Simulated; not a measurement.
`[AlH2][SiH]1CBC1` + `CCN` → `CC[NH][AlH2]` + `B1C[SiH2]C1` at 700 K and 1 bar (cleavage of the Al–Si bond).

Program: an electronic-structure code. Geometries: PBE0-D4/def2-TZVP. ΔE: electronic, gas phase. CCSD(T)/CBS adds triple-zeta CCSD(T) − MP2 to the extrapolated MP2 energy (def2 sets, frozen cores). One conformer a species, not always the lowest.

```csv
species,CCSD(T)/CBS energy (Eh),H − E (kJ/mol),S (J/(mol·K))
`[AlH2][SiH]1CBC1`,-636.77776,327.3,516.9
`CCN`,-135.01652,298.7,354.6
`CC[NH][AlH2]`,-377.65408,329.5,441.1
`B1C[SiH2]C1`,-394.17615,287.7,406.8
```

H − E and S are ideal-gas, rigid-rotor, harmonic terms from PBE0-D4/def2-TZVP, for one conformer and one mirror image of each species. 1 Eh = 2625.50 kJ/mol, R = 8.31446 J/(mol·K).

By hand: ΔE, ΔH, ΔS and ΔG.

ΔE = (-377.65408) + (-394.17615) − (-636.77776) − (-135.01652) = -0.03595 Eh = -94.4 kJ/mol. Δ(H − E) = 329.5 + 287.7 − 327.3 − 298.7 = -8.8, so ΔH = -103.2 kJ/mol. ΔS = 441.1 + 406.8 − 516.9 − 354.6 = -23.6 J/(mol·K). ΔG = -103.2 − 700 × (-23.6)/1000 = -86.7 kJ/mol.

By hand: the equilibrium constant, and the temperature at which ΔG would vanish if ΔH and ΔS stayed fixed.

log₁₀ K = −ΔG/(RT ln 10) = 6.5. ΔG = 0 at ΔH/ΔS = 4373 K, far beyond where these terms or the molecules hold.

ΔH outweighs TΔS. A doubt of 5 kJ/mol in ΔE shifts log₁₀ K by 0.4 here. Other conformers and mirror images would add mixing entropy, several J/(mol·K) or more a flexible species. Modes under 60 cm⁻¹, often nearly free rotors, make the harmonic entropy too high. These are equilibria of isolated gas molecules and say nothing of rates. Largest T1 diagnostic: 0.013 (customary marks: 0.02 for closed shells, 0.045 for open ones).

Wall times of runs on species here (10 to 13 atoms): PBE0-D4/def2-TZVP relaxation (4 runs), 7.5 to 42 s each; PBE0-D4/def2-TZVP vibrational analysis (4 runs), 47 s to 3.7 min each. They ran on 2 to 4 threads of AMD EPYC 9R45 or Arm Neoverse V1 (where recorded). Some hosts were shared, and the program was a development build.
